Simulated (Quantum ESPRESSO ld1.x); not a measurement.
Neutral protactinium, configuration [Rn] 5f2 6d1 7p2 (not the ground configuration). Method: scalar-relativistic Kohn-Sham, LDA (Slater exchange, Perdew-Wang correlation), spin-polarised, spherical densities, point nucleus; open shells are filled with parallel spins first; computed with ld1.x of Quantum ESPRESSO 7.5.

Normalised radial functions P(r) = r R(r), r in bohr:

```
   r/bohr * 6s down, o 5f down (the largest magnitude, 0.976, reaches the edge; | marks zero, & curves that meet)
 0.001063                             o *
 0.001475                             o *
 0.002048                             o  *
 0.002843                             o  *
 0.003947                             o  *
 0.005523                             o   *
 0.007667                             o  *
  0.01064                             o *
  0.01477                             &
  0.02051                           * o
  0.02847                        *    o
  0.03952                        *    o
  0.05487                          *  |o
  0.07616                             | o*
   0.1057                             |   o  *
   0.1468                             |   *   o
   0.2037                      *      |          o
   0.2851                    *        |         o
   0.3958                             |   &
   0.5494                      o      |              *
   0.7627           o                 |  *
    1.059      o  *                   |
     1.47  *     o                    |
     2.04            * o              |
    2.832                    o   *    |
    3.932                         o  *|
    5.458                            o*
    7.577                             &
    10.52                             &
     14.6                             &
```

6s down: eigenvalue -47.601 eV, 5 radial nodes at r = 0.0157, 0.0643, 0.165, 0.365, 0.796 bohr, <r> = 1.51 bohr, 90 % of the charge inside 2.14 bohr. 5f down (empty): eigenvalue -4.130 eV, 1 radial node at r = 0.449 bohr, <r> = 1.57 bohr, 90 % of the charge inside 2.58 bohr.

Timing: the calculation behind this needed 1.2 s (wall time) on one thread (processor not recorded).
